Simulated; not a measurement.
Reaction (cleavage of the Si–Si bond): `B[SiH2][SiH](C)N` + `C=N` → `B[SiH2]N=C` + `C[SiH2]N`

Isolated molecules relaxed with PBE0-D4/def2-TZVP; ΔE leaves out vibrations. CCSD(T)/CBS adds triple-zeta CCSD(T) − MP2 to the extrapolated MP2 energy (def2 sets, frozen cores). This one scheme is used for every species. Functionals use def2-TZVPP. One conformer a species, not always the lowest.

CCSD(T)/CBS gives -26.3 kJ/mol.

Problem. Another level gave -19.1 kJ/mol. Which?
A. PBE/def2-TZVPP
B. r2SCAN/def2-TZVPP
C. CCSD/def2-TZVPP
D. PBE-D4/def2-TZVPP

Solution. B. r2SCAN -19.1, PBE -8.0, CCSD/def2-TZVPP -30.1, PBE-D4 -3.6 kJ/mol.

Largest T1 diagnostic among the species: 0.014.

From PBE to PBE0 (25 % exact exchange), in def2-TZVPP and without D4, ΔE moves by −8.1 kJ/mol. In def2-TZVPP, CCSD(T) changes the Hartree–Fock value by +31.3 kJ/mol (the triples alone add +4.5 kJ/mol) and MP2 changes it by +22.8 kJ/mol. The D4 term adds +6.9 kJ/mol with B3LYP and +4.3 kJ/mol with PBE0; it sums over pairs of atoms, weighted by their polarisabilities, and B3LYP, whose exchange is more repulsive, gets the larger term.

B3LYP here is the variant with VWN-RPA as its local correlation; programs differ in this.

CCSD(T)/CBS has its own doubt, a few kJ/mol and more with outer-core shells, so smaller differences from it don't rank the levels.

Wall times of runs on species here (5 to 15 atoms): PBE-D4/def2-TZVPP single point (4 runs), 1.2 to 2.6 s each on 2 to 4 threads; PBE0-D4/def2-TZVP vibrational analysis (3 runs), 11 s to 1.8 min each on 2 threads. They ran on AMD EPYC 7B13 or AMD EPYC 9R45 (where recorded). Some hosts were shared with other jobs. The program was a development build.
